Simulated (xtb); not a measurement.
xtb input (GFN1-xTB):

```bash
xtb mol.xyz --gfn 1 --sp --chrg 0 --uhf 0
```
mol.xyz:
```
2

K     -0.00000000    -0.00000000    -1.27568738
Cl     0.00000000     0.00000000     1.42576825
```

End of the output:

```
         :::::::::::::::::::::::::::::::::::::::::::::::::::::
         ::                     SUMMARY                     ::
         :::::::::::::::::::::::::::::::::::::::::::::::::::::
         :: total energy              -4.630663263609 Eh    ::
         :: gradient norm              0.013907088204 Eh/a0 ::
         :: HOMO-LUMO gap              5.220921745576 eV    ::
         ::.................................................::
         :: SCC energy                -4.632464113692 Eh    ::
         :: -> electrostatic           0.029629424166 Eh    ::
         :: repulsion energy           0.002063319947 Eh    ::
         :: dispersion energy         -0.000262469864 Eh    ::
         :: halogen bond corr.         0.000000000000 Eh    ::
         :: add. restraining           0.000000000000 Eh    ::
         :: total charge              -0.000000000000 e     ::
         :::::::::::::::::::::::::::::::::::::::::::::::::::::

           -------------------------------------------------
          |                Property Printout                |
           -------------------------------------------------

    * Orbital Energies and Occupations

         #    Occupation            Energy/Eh            Energy/eV
      -------------------------------------------------------------
         1        2.0000           -0.8295526             -22.5733
         2        2.0000           -0.4327005             -11.7744
         3        2.0000           -0.4327005             -11.7744
         4        2.0000           -0.4310653             -11.7299 (HOMO)
         5                         -0.2392000              -6.5090 (LUMO)
         6                         -0.1570854              -4.2745
         7                         -0.1570854              -4.2745
         8                         -0.0086103              -0.2343
         9                          0.0434506               1.1824
        10                          0.0434506               1.1824
        11                          0.0439024               1.1946
        12                          0.0447590               1.2180
        13                          0.0447590               1.2180
      -------------------------------------------------------------
                  HL-Gap            0.1918653 Eh            5.2209 eV
             Fermi-level           -0.3351327 Eh           -9.1194 eV

  Mulliken/CM5 charges         n(s)   n(p)   n(d)
     1K     0.71218  0.83232   0.051  0.237  0.000
     2Cl   -0.71218 -0.83232   1.883  5.829 -0.000

Wiberg/Mayer (AO) data.
largest (>0.10) Wiberg bond orders for each atom

 ---------------------------------------------------------------------------
     #   Z sym  total        # sym  WBO       # sym  WBO       # sym  WBO
 ---------------------------------------------------------------------------
     1  19 K    0.545 --     2 Cl   0.545
     2  17 Cl   0.545 --     1 K    0.545
Note: The following floating-point exceptions are signalling: IEEE_DENORMAL
normal termination of xtb
 ---------------------------------------------------------------------------

Topologies differ in total number of bonds
Writing topology from bond orders to xtbtopo.mol

 dipole moment from electron density (au)
     X       Y       Z
   0.0000  -0.0000  -4.4509  total (Debye):   11.313

           -------------------------------------------------
          | TOTAL ENERGY               -4.630663263609 Eh   |
          | GRADIENT NORM               0.013907088204 Eh/α |
          | HOMO-LUMO GAP               5.220921745576 eV   |
           -------------------------------------------------

------------------------------------------------------------------------
------------------------------------------------------------------------
 total:
 SCF:
```
